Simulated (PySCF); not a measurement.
## Electronic absorption of C7H8F2

Compound: C7H8F2.
SMILES with atom numbers: `[F:1][CH:2]([F:3])[C@:4]12[CH2:5][C@@H:6]3[C@H:7]([CH2:8]1)[C@H:9]23` (hydrogens: H10 on C2; H11, H12 on C5; H13 on C6; H14 on C7; H15, H16 on C8; H17 on C9)

Computed, not measured: TDDFT wB97X-D/def2-SVPD, vertical, gas phase, core orbitals frozen in the response in PySCF 2.14.0, density-fitted response routines. Geometry: PBE0-D3(BJ)/def2-SVP, one conformer, isolated molecule. Torsions of this conformer, `[F:1][CH:2]([F:3])[C@:4]12[CH2:5][C@@H:6]3[C@H:7]([CH2:8]1)[C@H:9]23`: F1–C2–C4–C5 -54°.

Question: Predict the UV-vis stick spectrum at this level.

Answer: 

```
state  E (eV)  E (hartree)       f  |μ| (D)  symmetry   main configurations (H = HOMO, L = LUMO)
   S1    7.75       0.2849  0.0017     0.24         –                     H→L (49%), H→L+1 (41%)
   S2    8.08       0.2970  0.0075     0.50        A″        H→L (36%), H→L+3 (26%), H→L+1 (18%)
   S3    8.23       0.3025  0.0035     0.33        A′     H→L+2 (58%), H-1→L (22%), H-1→L+1 (8%)
   S4    8.36       0.3071  0.0050     0.40        A′    H-1→L+1 (34%), H-1→L (29%), H→L+2 (24%)
   S5    8.37       0.3077   0.012     0.62        A″      H→L+3 (55%), H→L+1 (22%), H→L+5 (10%)
   S6    8.66       0.3183  0.0019     0.24         –  H-1→L+3 (42%), H-1→L (24%), H-1→L+1 (17%)
```

The lowest singlet comes at 160 nm (748 kJ/mol) in the vacuum ultraviolet; it is very weak; its leading configuration is HOMO→LUMO (49%). The strongest level in the table is S5 at 8.37 eV (148 nm, f = 0.012). Löwdin shares by element: HOMO carbon 75% or more (atoms not listed hold the other 25%); LUMO carbon 29% or more, hydrogen 7% or more (atoms not listed hold the other 64%). The listed states span 0.91 eV, and the widest gap between neighbours is 0.33 eV (S1 to S2). The oscillator strengths of these states sum to 0.032; summed over the whole spectrum of an exact calculation they would give the number of electrons, 68 (Thomas–Reiche–Kuhn). Orbital energies (eV): HOMO-3 -11.21, HOMO-2 -10.85, HOMO-1 -9.99, HOMO -9.44, LUMO 2.41, LUMO+1 2.72, LUMO+2 2.91. Symmetry labels in Cs follow from the direction of the transition dipole and are given only for states with f of 0.002 or more. Singlets were solved by full linear response.

The run took about 2.4 min of CPU time (one thread, shared machine).
